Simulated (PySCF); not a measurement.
Magnetic shielding above rings: a mixed set.

NICS is the negative of the GIAO shielding at a point without a nucleus: at the ring centre (0) and 1 Å above and below it (1); zz is the component along the ring normal. Level: GIAO PBE0/pcSseg-1 (PySCF, non-relativistic, gas phase) on the GFN2-xTB geometries, one conformer each. Atom numbers follow the mapped SMILES.

Question: Order these rings by mean NICS(1)zz, lowest (most negative) first (ppm).
A. ring C6–C7–C8–C9–C11 in `[F:1][CH2:2][C:3]1=[C:4]([F:5])[C@@H:6]2[CH:7]=[CH:8][C@@H:9]3[C@H:10]1[C@H:11]23`
B. ring C3–C4–C5–C6–C7–C8 in `[CH2:1]=[CH:2][c:3]1[cH:4][cH:5][cH:6][cH:7][c:8]1[CH:9]([F:10])[F:11]`
C. ring C2–C3–C5–P6 in `[CH3:1][C@@H:2]1[C@H:3]([SiH3:4])[CH2:5][P@@H:6]1=[O:7]`
D. ring C5–C6–N7–N8–S9 in `[F:1][C:2]([F:3])([F:4])[c:5]1[cH:6][n:7][n:8][s:9]1`
E. ring Si3–C4–Si5–C10 in `[N:1]#[C:2][Si@H:3]1[CH2:4][Si@H:5]([C:6](=[O:7])[CH2:8][SiH3:9])[CH2:10]1`
F. ring C4–C5–C6–O8–C9 in `[CH3:1][C:2](=[O:3])[c:4]1[cH:5][c:6]([CH3:7])[o:8][c:9]1[C:10](=[O:11])[F:12]`
G. ring Si5–Si6–C7–Si8 in `[CH2:1]=[C:2]([CH3:3])[O:4][Si@@H:5]1[SiH2:6][CH2:7][Si@H:8]1[C:9]#[N:10]`

Answer: D (-32.7), B (-27.2), F (-22.4), A (-9.7), C (0.2), E (3.5), G (5.2).

| SMILES | ring | NICS(0) | NICS(1) | NICS(1)zz | HOMA | rms pucker (Å) | ring atoms with four or more neighbours |
| --- | --- | --- | --- | --- | --- | --- | --- |
| FC(F)(F)c1cnns1 | 5-membered ring with 2 N and S; formal bonds all aromatic | -12.8 | -13.7 | -32.7 | – | 0.00 | 0 |
| C=Cc1ccccc1C(F)F | 6-membered carbocycle; formal bonds all aromatic | -8.3 | -11.0 | -27.2 | 0.99 | 0.00 | 0 |
| CC(=O)c1cc(C)oc1C(=O)F | 5-membered ring with O; formal bonds all aromatic | -11.0 | -10.0 | -22.4 | 0.53 | 0.00 | 0 |
| FCC1=C(F)[C@@H]2C=C[C@@H]3[C@H]1[C@@H]32 | 5-membered carbocycle; formal bonds 1 double, 4 single | -7.6 | -6.5 | -9.7 | – | 0.08 | 3 |
| C[C@@H]1[C@H]([SiH3])C[P@@H]1=O | 4-membered ring with P; formal bonds all single | -4.9 | -3.0 | 0.2 | – | 0.14 | 4 |
| N#C[Si@H]1C[Si@H](C(=O)C[SiH3])C1 | 4-membered ring with 2 Si; formal bonds all single | -0.1 | -1.4 | 3.5 | – | 0.10 | 4 |
| C=C(C)O[Si@@H]1[SiH2]C[Si@H]1C#N | 4-membered ring with 3 Si; formal bonds all single | 2.7 | -0.4 | 5.2 | – | 0.01 | 4 |

NICS(0) gives another order. The isotropic NICS(1) gives the same order. HOMA uses Krygowski's 1993 parameters; it is left out where a ring has a four-coordinate atom, a triple bond, no multiple bond or a kind of bond without parameters. NICS(1) and NICS(1)zz are means over the two faces.

Time and hardware: 7 timed runs behind this (PBE0/pcSseg-1 NMR shielding; inputs of 10 to 21 atoms) took 16 s to 2.5 min of wall time each (median 86 s), on one thread of various AMD EPYC and Arm Neoverse processors (where recorded). Some hosts were shared, so the times are rough.
